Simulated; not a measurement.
Values are calculated unless marked as measured or tabulated.
All-electron atom: the thallium ion Tl+ in [Hg].

Level of theory: scalar-relativistic Kohn-Sham, PW91, spin-polarised, spherical densities, finite nucleus; Fermi nuclear charge, rms radius 5.4759 fm (a radial shooting solver on a logarithmic mesh with Libxc functionals).

Energy parts (hartree):
total: -20242.3672
kinetic: 22784.7169
electron-nucleus: -50446.4920
Hartree: 7799.3461
exchange-correlation: -379.9382

Orbitals (lengths in bohr, moments of r in powers of bohr; r(90%) holds 90 % of the orbital's charge):
orbital	occ.	eigenvalue (hartree)	r(90%)	<1/r>
1s	2	-3145.550	0.0299	99.39
2s	2	-560.3349	0.107	23.33
2p	6	-482.1832	0.102	20.60
3s	2	-133.9548	0.260	8.650
3p	6	-111.4486	0.268	7.850
3d	10	-88.07423	0.252	7.374
4s	2	-30.10278	0.561	3.719
4p	6	-22.72164	0.605	3.349
4d	10	-14.05410	0.655	3.008
4f	14	-4.46305	0.745	2.605
5s	2	-5.08252	1.25	1.551
5p	6	-3.06793	1.46	1.322
5d	10	-0.83885	2.12	0.9516
6s	2	-0.60237	3.50	0.5331

The highest occupied level is 6s at -16.391 eV. For comparison, the ionisation energy in NIST's Atomic Spectra Database is 20.428 eV (measured). In exact Kohn-Sham theory the highest level is minus the ionisation energy, but local and semilocal functionals leave it too shallow, through self-interaction and a potential that decays too fast; potentials with the right tail come closer. Summed over all electrons, <r^2> = 52.03 bohr^2, which gives a Langevin (diamagnetic) susceptibility term of -41.2 x 10^-6 cm^3/mol.

Beside tabulated values, note that scalar-relativistic runs lack spin-orbit coupling.

Run time: the calculation behind this needed 0.38 s (wall time) on one thread (processor not recorded).
